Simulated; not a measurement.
# One arrangement of a pair

The pair of SiH₄ (SMILES [SiH4], atoms 1–5) and CH₂O₂ (SMILES OC=O, atoms 6–10), both closed shells, in one local arrangement (a lower one may exist), relaxed at PBE0-D4/def2-TZVP:

```
10
angstrom
Si 0.1031 -0.0686 -1.8423
H 0.8666 -1.2815 -1.4724
H 0.9025 1.1627 -1.6570
H -1.1334 0.0118 -1.0092
H -0.3422 -0.1707 -3.2570
O -1.0457 0.0024 1.8798
C 0.2666 0.0961 2.0757
O 1.0933 0.1406 1.2111
H -1.1975 -0.0199 0.9193
H 0.4868 0.1269 3.1520
```

Program: an electronic-structure code. Basis: def2-TZVPPD, with def2-QZVPPD for the basis limit. Cores are frozen in the correlated methods. B3LYP uses VWN-RPA correlation. Extrapolation: Hartree–Fock as exp(−7.88 √X), correlation as X^−2.97. Interaction energies count from these two fragments, frozen as in the pair, with the counterpoise correction; negative means bound.

Q: What is the interaction energy by CCSD(T) at an estimated basis limit (MP2 extrapolated from triple and quadruple zeta, plus CCSD(T) − MP2 in triple zeta)? (To be estimated.)

A: By the calculation: -10.9 kJ/mol. Hartree–Fock alone gives -0.4 kJ/mol at the basis limit. It counts from the two fragments frozen as in the pair.

The same quantity by other methods in triple zeta, and each one's difference from that estimate:
| method | E_int (kJ/mol) | difference |
| --- | --- | --- |
| PBE-D4 | -12.1 | -1.2 |
| revPBE-D4 | -9.6 | 1.3 |
| BLYP-D4 | -10.4 | 0.4 |
| r2SCAN-D4 | -11.4 | -0.5 |
| B97M-V | -12.4 | -1.5 |
| PBE0-D4 | -11.5 | -0.7 |
| B3LYP-D4 | -11.2 | -0.3 |
| HSE06-D4 | -11.4 | -0.6 |
| wB97X-V | -10.9 | 0.0 |
| wB97M-V | -11.3 | -0.5 |
| B2PLYP | -6.3 | 4.6 |
| HF | -0.3 | 10.5 |
| MP2 | -9.3 | 1.6 |
| CCSD | -7.9 | 3.0 |
| CCSD(T) | -9.4 | 1.4 |
Differences are method less estimate.

Q: Which atoms make the shortest contact between the fragments?

A: H4 and H9, 1.93 Å apart.

Basis-set superposition shift (counterpoise-corrected less uncorrected): CCSD(T) 2.0; MP2 2.0; HF 0.2; PBE0-D4 0.2; wB97M-V 0.3 kJ/mol.

T1 diagnostic: at most 0.017.

For scale, one of the runs: CCSD(T)/def2-TZVPPD, 267 basis functions, launched by `dft run in.yaml --threads 4 --pin off --events-out ev --progress --plain --max-ram 9574MiB`. Time: 2.7 min of wall clock on 4 CPU threads of an AMD EPYC 7R43; the host was shared. Peak host memory: 6.7 GiB.
